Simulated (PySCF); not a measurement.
The same groups moved round the core (butadiene amino+boryl). Isolated molecules, 0 K electronic values unless said otherwise. One relaxed conformer stands for each flexible species; it need not be the lowest. Strings in code marks are SMILES.

The brightest of the four lowest singlets (TDA) from two functionals at the same geometries (PBE0-D4/def2-TZVP), both in PySCF: PBE-D3(BJ)/def2-TZVP and B3LYP-D3(BJ)/def2-TZVP. B3LYP has the VWN-RPA correlation part, as in Gaussian. Excitations are Tamm–Dancoff values on a coarser integration grid. The brightest state is picked for each functional by itself, so it need not be the same state in both. The basis has no diffuse functions, so Rydberg states are missing or too high.

```csv
species,B3LYP-D3(BJ)/def2-TZVP (eV)
`B/C(C=C)=C/N`,5.46
`B/C(N)=C/C=C`,3.69
`B/C=C(\N)C=C`,4.23
`B/C=C/C(=C)N`,5.50
```

What does PBE-D3(BJ)/def2-TZVP give for each?


- `B/C(C=C)=C/N`: 5.16
- `B/C(N)=C/C=C`: 3.40
- `B/C=C(\N)C=C`: 5.15
- `B/C=C/C(=C)N`: 5.20
Over these rows, drawn at random from the members with no instability flagged (it was tested for open shells, ions and some series alone), PBE minus B3LYP-D3(BJ): from -0.30 eV to +0.93 eV. The rise for `B/C=C(\N)C=C`, against a fall in all other rows, points to a different state being the brightest there, not to a shift of one state.
